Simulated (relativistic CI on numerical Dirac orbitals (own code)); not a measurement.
Radial Dirac CI calculation of Tm.

Command:

```sh
python run_levels.py task.json out
```

Input:

```
atom Tm  Z=69  charge=0  electrons=69
nucleus A=169  rms_radius_fm=5.2256
hamiltonian dirac-coulomb  breit=on  qed=on  c_scale=1
orbitals kli  potential=per-configuration
slater_scale 1
correlation none
mixing on
grid step=0.0125 r_max=259.4
scf mixing=0.4 start=green max_iterations=150 tolerance=1e-06 node_fill=0.05
configurations
  [Xe] 4f13 6s2
  [Xe] 4f12 5d 6s2
  [Xe] 4f13 6s 6p
end
```

Output:

```
SCF 1: [Xe] 4f13 6s2
 iter      energy (Ha)   residual   last orbital (Ha)
    1    -13561.513319   2.37e+00     -0.29380
    2    -13572.910015   8.52e-01     -0.19292
    3    -13573.907531   4.01e-01     -0.26727
    4    -13574.171119   1.70e-01     -0.24118
    5    -13574.173226   1.90e-01     -0.24310
    6    -13574.234348   1.66e-01     -0.28806
    7    -13574.234469   1.37e-01     -0.28268
    8    -13574.234480   1.37e-01     -0.28231
    9    -13574.233731   7.26e-02     -0.37715
   10    -13574.231969   8.15e-02     -0.36135
   11    -13574.231890   4.21e-02     -0.42358
   12    -13574.228973   3.26e-02     -0.44057
   13    -13574.229268   2.56e-02     -0.44928
   14    -13574.229036   1.45e-02     -0.46863
   15    -13574.229204   9.01e-04     -0.49269
   16    -13574.229539   1.46e-03     -0.49218
   17    -13574.229064   9.79e-04     -0.49247
   18    -13574.229293   4.71e-04     -0.49258
   19    -13574.229181   2.75e-05     -0.49263
   20    -13574.229181   1.60e-05     -0.49263
   21    -13574.229184   6.54e-07     -0.49262
SCF 2: [Xe] 4f12 5d 6s2
 iter      energy (Ha)   residual   last orbital (Ha)
    1    -13563.938965   2.05e+00     -0.29380
    2    -13573.432062   4.76e-01     -0.19997
    3    -13574.011915   2.92e-01     -0.23011
    4    -13574.181753   1.07e-01     -0.26457
    5    -13574.213999   2.54e-02     -0.27334
    6    -13574.212477   1.43e-02     -0.27606
    7    -13574.211180   6.17e-03     -0.27790
    8    -13574.210298   8.41e-04     -0.27821
    9    -13574.210177   1.49e-04     -0.27833
   10    -13574.210155   1.58e-05     -0.27836
   11    -13574.210152   1.04e-06     -0.27836
   12    -13574.210152   1.64e-07     -0.27836
SCF 3: [Xe] 4f13 6s 6p
 iter      energy (Ha)   residual   last orbital (Ha)
    1    -13561.602902   2.32e+00     -0.13466
    2    -13573.062529   6.97e-01     -0.10820
    3    -13573.859834   3.49e-01     -0.17170
    4    -13574.081625   1.99e-01     -0.16062
    5    -13574.169160   5.85e-02     -0.13695
    6    -13574.159847   1.00e-02     -0.12949
    7    -13574.165574   2.47e-02     -0.12344
    8    -13574.163191   3.57e-03     -0.12049
    9    -13574.163124   2.93e-03     -0.11974
   10    -13574.163010   6.43e-04     -0.11798
   11    -13574.162993   7.98e-05     -0.11719
   12    -13574.163002   2.08e-06     -0.11719
   13    -13574.163002   2.16e-07     -0.11719
orbital energies (Ha): 4d3/2 -6.8708  4d5/2 -6.5623  5s -2.3054  5p1/2 -1.4837  5p3/2 -1.2744  4f5/2 -0.5139  4f7/2 -0.4701  6s -0.4926
configuration averages (Ha): Dirac-Coulomb, Breit, QED
  4f13 6s2                    -13574.229184   13.448209    9.073698
  4f12 6s2 5d                 -13574.210152   13.451600    9.074430
  4f13 6s 6p                  -13574.163002   13.448152    9.073471
levels: no., configuration, term, J, E (cm-1), weight
   1 4f12 6s2 5d            4F   9/2              0.0  0.89
   2 4f12 6s2 5d            2K   15/2          2262.3  0.56
   3 4f12 6s2 5d            4G   11/2          2757.9  0.88
   4 4f12 6s2 5d            4K   17/2          2838.4  0.99
   5 4f12 6s2 5d            4F   7/2           4328.5  0.63
   6 4f12 6s2 5d            4H   13/2          4958.3  0.44
   7 4f12 6s2 5d            4I   15/2          5731.8  0.87
   8 4f12 6s2 5d            2H   11/2          6348.5  0.58
   9 4f12 6s2 5d            4H   13/2          6552.3  0.47
  10 4f12 6s2 5d            4G   9/2           6554.3  0.49
  11 4f12 6s2 5d            2F   5/2           9422.0  0.40
  12 4f12 6s2 5d            2F   7/2           9687.9  0.29
  13 4f12 6s2 5d            2I   11/2         10105.1  0.26
  14 4f12 6s2 5d            4F   5/2          10253.0  0.74
lowest total energy -13551.799016 Ha
end: converged
```

Against the reference input this run has: SCF tolerance 1e-06. The reference run ends at -13551.799016 Ha with Breit and QED terms. The change (SCF tolerance 1e-06) leaves the energy and the levels as they were.

With so few configurations and no correlation the model can put configurations in the wrong order; the tabulated ground configuration is [Xe] 4f13 6s2. Terms and fine structure of an open d or f shell near neutrality can be off by tens of per cent either way.
